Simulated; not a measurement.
All-electron atom: Ds in [Rn] 5f14 6d9 7s1 (a chosen configuration; the ground configuration is not known).

Method: scalar-relativistic Kohn-Sham, r2SCAN, spin-polarised, spherical densities, finite nucleus; open shells are filled with parallel spins first (spin-orbit coupling, left out, can overturn this in heavy ions); meta-GGA in the generalised Kohn-Sham scheme; Fermi nuclear charge, rms radius 6.05 fm (estimated from 0.836 A^(1/3) + 0.57 fm); computed with a radial shooting solver on a logarithmic mesh with Libxc functionals.

Energy parts (eV):
| part | energy |
|---|---|
| total | -1215806.07 |
| kinetic | 1584237.65 |
| electron-nucleus | -3218215.86 |
| Hartree | 436100.21 |
| exchange-correlation | -17928.06 |

Orbitals (lengths in bohr, moments of r in powers of bohr; <r^-3> diverges for s and p1/2; r(max) is where P^2 peaks):
orbital,occ.,eigenvalue (eV),r(max),<r^-3>
1s up,1,-183101.6,0.005533,-
1s down,1,-183101.6,0.005533,-
2s up,1,-36979.80,0.03554,-
2s down,1,-36979.75,0.03554,-
2p up,3,-28144.63,0.03264,106500
2p down,3,-28144.59,0.03264,106500
3s up,1,-9873.663,0.1026,-
3s down,1,-9873.647,0.1026,-
3p up,3,-7504.730,0.1105,27840
3p down,3,-7504.714,0.1105,27840
3d up,5,-6005.180,0.09155,2503
3d down,5,-6005.147,0.09155,2503
4s up,1,-2793.915,0.2274,-
4s down,1,-2793.870,0.2274,-
4p up,3,-2025.377,0.2528,8027
4p down,3,-2025.339,0.2528,8027
4d up,5,-1451.960,0.2556,679.6
4d down,5,-1451.912,0.2556,679.6
4f up,7,-912.1636,0.2162,158.8
4f down,7,-912.1164,0.2162,158.8
5s up,1,-706.3445,0.4557,-
5s down,1,-706.2385,0.4557,-
5p up,3,-454.1318,0.5190,2224
5p down,3,-454.0387,0.5190,2224
5d up,5,-247.0622,0.5713,165.9
5d down,5,-246.9652,0.5713,165.9
5f up,7,-56.5314,0.6386,27.25
5f down,7,-56.3774,0.6385,27.29
6s up,1,-119.7686,0.9136,-
6s down,1,-119.5194,0.9134,-
6p up,3,-54.1604,1.111,412.5
6p down,3,-53.5880,1.110,417.6
6d up,5,-6.3708,1.496,14.92
6d down,4,-5.1457,1.480,15.38
7s up,1,-8.8862,2.220,-
7s down,0,-7.1178,2.234,-

The highest occupied level is 6d down at -5.146 eV. The configuration is held as typed, so some empty levels lie below it. The electron density at the nucleus is 3.361e+07 e/bohr^3 (large components only). Spin moment in Bohr magnetons: 2. The density falls to 0.001 e/bohr^3 at r = 4.40 bohr. The spin density at the nucleus is 1305 e/bohr^3 (1s 6, 2s -2, 3s 3, 4s 4, 5s 2, 6s -34, 7s 1325).

Cost: the run behind this took 0.31 s on one thread (processor not recorded).
